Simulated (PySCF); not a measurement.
## Steps of a relaxation of [Dy(CO3)]+

[Dy(CO3)]+ (singlet in the valence; each metal's 4f electrons, 9 of them, lie in its core potential, out of spins and levels). PySCF 2.14.0, RKS PBE0, Dy lcecp-1-SVP with ECP55, O def2-SVP, C def2-SVP; non-relativistic Hamiltonian with scalar-relativistic core potentials where named; density fitting; no spin-orbit coupling. Origin of the start: template. Columns: position (Å) and force (eV/Å). Energies are counted from the last step; some of the 8 steps are shown. Forces carry noise of the integration grid, about 0.01 to 0.03 eV/Å.

Run from Python with OMP_NUM_THREADS=2. Where DIIS fails, smearing, a level shift and second-order steps follow.
It took 21 s on 2 threads of Arm Neoverse V1, with other jobs on the host, from the converged density of the start.

```xyz
5
step 0  E = 2.682 eV
Dy    0.0000    0.0000   -0.7600     0.00    0.00    6.45
O     1.1000    0.0000    1.4264     0.41    0.00   -4.45
O    -1.1000    0.0000    1.4264    -0.41    0.00   -4.45
C     0.0000    0.0000    2.1064     0.00    0.00    5.83
O     0.0000    0.0000    3.3564     0.00    0.00   -3.37
```

```xyz
5
step 2  E = 0.231 eV
Dy    0.0000    0.0000   -0.3732     0.00    0.00   -2.26
O     1.0925    0.0000    1.2329     0.38    0.00    2.47
O    -1.0925    0.0000    1.2329    -0.38    0.00    2.47
C     0.0000    0.0000    2.1591     0.00    0.00   -4.73
O     0.0000    0.0000    3.3038     0.00    0.00    2.05
```

```xyz
5
step 5  E = 0.001 eV
Dy    0.0000    0.0000   -0.3960     0.00    0.00   -0.13
O     1.1000    0.0000    1.2757    -0.01    0.00    0.11
O    -1.1000    0.0000    1.2757     0.01    0.00    0.11
C     0.0000    0.0000    2.1129     0.00    0.00    0.07
O     0.0000    0.0000    3.2871     0.00    0.00   -0.17
```

Where does the relaxation end?

It converges at step 7 in C2v:
```xyz
5
step 7  E = 0
Dy    0.0000    0.0000   -0.3983
O     1.0996    0.0000    1.2778
O    -1.0996    0.0000    1.2778
C     0.0000    0.0000    2.1127
O     0.0000    0.0000    3.2856
```

How did the contacts change?


```tsv
contact	start (Å)	end (Å)
Dy1–O2 (CO3)	2.448	2.005
```


An lcecp potential fixes the number of 4f electrons, so in runs with it no electron can move into or out of that shell.
